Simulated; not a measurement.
Problem. The mean radii <r> (bohr) of the occupied orbitals of an atom or ion are listed with their occupations. Method: Dirac Kohn-Sham, PBE, spin-unpolarised, spherical densities, point nucleus; computed with a radial shooting solver on a logarithmic mesh with Libxc functionals.

orbital  occ.      <r>
1s1/2       2  0.01409
2s1/2       2  0.05842
2p1/2       2  0.04745
2p3/2       4  0.05741
3s1/2       2   0.1520
3p1/2       2   0.1430
3p3/2       4   0.1610
3d3/2       4   0.1390
3d5/2       6   0.1443
4s1/2       2   0.3314
4p1/2       2   0.3303
4p3/2       4   0.3663
4d3/2       4   0.3643
4d5/2       6   0.3753
4f5/2       6   0.3676
4f7/2       8   0.3732
5s1/2       2   0.6980
5p1/2       2   0.7288
5p3/2       4   0.8078
5d3/2       4   0.9136
5d5/2       6   0.9420
6s1/2       2    1.538
6p1/2       2    1.720
6p3/2       4    1.946
7s1/2       2    4.069
6d3/2     0.8    3.057
6d5/2     1.2    3.233

Name the element and its charge. Open shells, if any, are shared by 2j + 1.

Solution. Z = 90, thorium, charge 0: Th in [Rn] 6d2 7s2. The 1s radius gives Z: for a bare nucleus <r> = (2 gamma + 1)/(2Z) with gamma = sqrt(1 - (Z/c)^2), 0.01393 bohr for Z = 90, and screening makes it slightly larger (0.01409 here). The occupations add up to 90, and the charge is Z minus that.

The run behind this needed 0.31 s on one thread of Arm Neoverse N1. The host was shared with other jobs.
